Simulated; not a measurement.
`F[SiH]([SiH3])C[SiH3]` + NH₃ → `N[SiH](F)C[SiH3]` + SiH₄  (cleavage of the Si–Si bond)

Computed with an electronic-structure code on PBE0-D4/def2-TZVP structures; ΔE is electronic, products minus reactants. CBS: MP2 limit from def2 TZ/QZ plus the TZ coupled-cluster correction, frozen cores. This one scheme is used for every species. DFT in def2-TZVPP. B3LYP here is the variant with VWN-RPA as its local correlation; programs differ in this. Each species was taken in one conformer, which may not be the lowest.

CCSD(T)/CBS gives -19.2 kcal/mol.

Q: Another level gave -14.9 kcal/mol. Which?
A. PBE-D4/def2-TZVPP
B. PBE0/def2-TZVPP
C. B3LYP-D4/def2-TZVPP
D. CCSD/def2-TZVPP

A: A. PBE-D4 -14.9, B3LYP-D4 -19.1, PBE0 -17.0, CCSD/def2-TZVPP -20.3 kcal/mol.

Largest T1 diagnostic among the species: 0.012.

The D4 term adds +0.9 kcal/mol with B3LYP and +0.6 kcal/mol with PBE0; it sums over pairs of atoms, weighted by their polarisabilities, and B3LYP, whose exchange is more repulsive, gets the larger term. In def2-TZVPP, CCSD(T) changes the Hartree–Fock value by +4.4 kcal/mol (the triples alone add +0.6 kcal/mol) and MP2 changes it by +2.7 kcal/mol. From PBE to PBE0 (25 % exact exchange), in def2-TZVPP and without D4, ΔE moves by −1.6 kcal/mol.

CCSD(T)/CBS has its own doubt, a few kJ/mol and more with outer-core shells, so smaller differences from it don't rank the levels.

Wall times of runs on species here (4 to 14 atoms): PBE0-D4/def2-TZVPP single point (4 runs), 0.45 to 3.3 s each on 2 to 4 threads, plus one NVIDIA H100 GPU for one of the runs; PBE0-D4/def2-TZVP relaxation (4 runs), 2 to 43 s each on 2 to 4 threads, plus one NVIDIA H100 GPU for one of the runs. They ran on AMD EPYC 7R13 or Arm Neoverse V2 (where recorded). Some hosts and some GPUs were shared, so the times are rough. The program was a development build.
